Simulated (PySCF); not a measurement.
Here is a job for PySCF.
```python
from pyscf import gto, scf, dft

mol = gto.M(
    atom='''
C    -0.845064    1.128461    0.221760
C    -1.394435   -0.068655   -0.098301
C    -0.570978   -1.207004   -0.305740
C     0.829934   -1.123519   -0.087972
C     1.406820    0.060549    0.232216
C     0.602789    1.271940    0.086850
H    -1.448886    1.980967    0.492367
H    -2.468193   -0.198361   -0.087940
H    -1.030583   -2.177164   -0.408133
H     1.408860   -2.036978   -0.069937
H     2.446947    0.133443    0.510457
H     0.917452    1.927467   -0.729696
''',
    basis='sto-3g',
    charge=0,
    spin=2,
    verbose=4,
)

mf = dft.UKS(mol)
mf.xc = 'wb97x_v'
mf.kernel()
```

Task: What is the computed HOMO energy (WB97X-V/STO-3G run with PySCF)?

Result: -4.16 eV

Task: Estimate the number of basis functions that WB97X-V/STO-3G returns for this input.

Result: 36

Task: Give the <S^2> at the level WB97X-V/STO-3G.

Result: 2.056

Task: What Mulliken (on the basis functions themselves) charges in atom order does WB97X-V/STO-3G give?

Result: C1 -0.08, C2 -0.09, C3 -0.07, C4 -0.09, C5 -0.08, C6 -0.06, H7 0.08, H8 0.08, H9 0.08, H10 0.08, H11 0.08, H12 0.07

These values belong to triplet benzene (spin=2) at a puckered GFN2 geometry, with the C6–H12 bond bent far out of the ring, not at the planar structure usually found for this triplet. It is an excited state: benzene's ground state is a closed-shell singlet. The SCF solution isn't shown to be the lowest triplet either.
